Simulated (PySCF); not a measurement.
# Two-component Hartree-Fock for At²⁺ (astatine, charge +2)

Start: [Xe] 4f14 5d10 6s2 6p3; 6p1/2 filled at m_j = -1/2, +1/2; 6p3/2 filled at m_j = +3/2. Calculated with PySCF 2.14 in x2c-TZVPPall-2c with one added diffuse shell each of s, p, d, f type (12s12p10d4f, 126 functions): generalised Hartree-Fock with the X2C-1e Hamiltonian and a Gaussian nucleus; spin-orbit coupling (SO) screened by Boettger's factors.

```
spinor shell  electrons  ε, screened SO (eV)  weight of nominal j (screened SO)  rms radius, screened SO (bohr)
       1s1/2          2             -96259.4                              1.000                          0.0172
       2s1/2          2             -17625.2                              1.000                          0.0694
       2p1/2          2             -16924.8                              1.000                          0.0585
       2p3/2          4             -14320.6                              1.000                          0.0672
       3s1/2          2              -4389.8                              1.000                           0.177
       3p1/2          2              -4073.7                              1.000                           0.169
       3p3/2          4              -3479.0                              1.000                           0.186
       3d3/2          4              -2970.3                              1.000                           0.163
       3d5/2          6              -2845.6                              1.000                           0.167
       4s1/2          2              -1089.2                              1.000                           0.386
       4p1/2          2              -949.50                              1.000                           0.388
       4p3/2          4              -798.82                              1.000                           0.423
       4d3/2          4              -572.21                              1.000                           0.429
       4d5/2          6              -543.32                              1.000                           0.440
       4f5/2          6              -245.24                              1.000                           0.452
       4f7/2          8              -238.72                              1.000                           0.455
       5s1/2          2              -230.94                              1.000                           0.843
       5p1/2          2              -178.72                              1.000                           0.897
       5p3/2          4              -147.95                              1.000                           0.980
       5d3/2          4              -70.697                              0.998                            1.18
       5d5/2          6              -66.215                              0.999                            1.21
       6s1/2          2              -42.085                              1.000                            2.04
       6p1/2          2              -29.844                              0.923                            2.36
       6p3/2          1              -26.552                              1.000                            2.59
```

| quantity | screened SO |
| --- | --- |
| E (hartree) | -22896.96251 |
| M_J | 3/2 |
| ⟨J²⟩ | 3.769 |
| ⟨L²⟩ | 1.430 |
| ⟨S²⟩ | 2.635 |

Each row is a mean over spinors that exchange with the open shell spreads, by up to 4.762 eV (6s1/2).

Breit and QED terms are absent; they matter most for the inner s and p1/2 levels.

Densities and radii are taken from the X2C orbitals without a picture-change correction, which distorts them close to the nucleus.

Run time: the PySCF run behind this took 9.6 s of wall time on 4 threads of AMD EPYC 7R43. The host was shared with other jobs, which can slow a run. Work shared with other runs, such as the integrals, isn't counted.
